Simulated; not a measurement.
Coulomb parameter of the 5f shell of neutral protactinium in the model configuration [Rn] 5f1 6d2 7s2, as a second difference U = [E(n + 0.25) + E(n - 0.25) - 2 E(n)] / (0.25)^2 with all orbitals relaxed. "Bare": the charge of the atom changes with n. "Screened": the 6d shell takes up the change at fixed total charge, which measures U(5f,5f) + U(6d,6d) - 2 U(5f,6d). Calculated with a radial shooting solver on a logarithmic mesh with Libxc functionals: scalar-relativistic Kohn-Sham, BLYP, spin-unpolarised, spherical densities, finite nucleus; Fermi nuclear charge, rms radius 5.6995 fm.

| case | configuration | E - E(n) (eV) |
|---|---|---|
| start | [Rn] 5f1 6d2 7s2 | 0.000 |
| bare +0.25 | [Rn] 5f1.25 6d2 7s2 | -0.951 |
| bare -0.25 | [Rn] 5f0.75 6d2 7s2 | 1.550 |
| screened +0.25 | [Rn] 5f1.25 6d1.75 7s2 | -0.440 |
| screened -0.25 | [Rn] 5f0.75 6d2.25 7s2 | 0.580 |

U(bare) = 9.590 eV, U(screened by 6d) = 2.237 eV, against the Slater integral F0(5f,5f) = 16.785 eV with frozen orbitals. The step up makes a negative ion, whose loosely bound charge lowers the bare value.

Run times: 5 timed runs behind this took 0.22 to 0.24 s of wall time each (median 0.23 s), on one thread of Arm Neoverse N1. The hosts were shared, so the times are rough.
